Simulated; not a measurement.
Na, charge -1, singlet (a gas-phase anion, which may not be bound at this level).

Here is a job for the program.
Input:
```yaml
crystal:
  periodic: [false, false, false]
  atoms:
    - {symbol: Na, position_ang: [0.00000000, 0.00000000, 0.00000000]}
basis:
  gaussian:
    orbitals: 6-311G__.json
hamiltonian:
  xc: blyp
total_charge: -1
accuracy: high
```
The basis file holds 6-311G** in the JSON format of the Basis Set Exchange, and the run uses Cartesian d functions (six per shell).

Question: What does this run give for the total energy, number of basis functions?

Answer: 
```
Quantity                         Result
-------------------------  ------------
total energy               -162.2880 Eh
number of basis functions            27
```

A gas-phase anion may not be bound at this level; its values then depend on the basis.
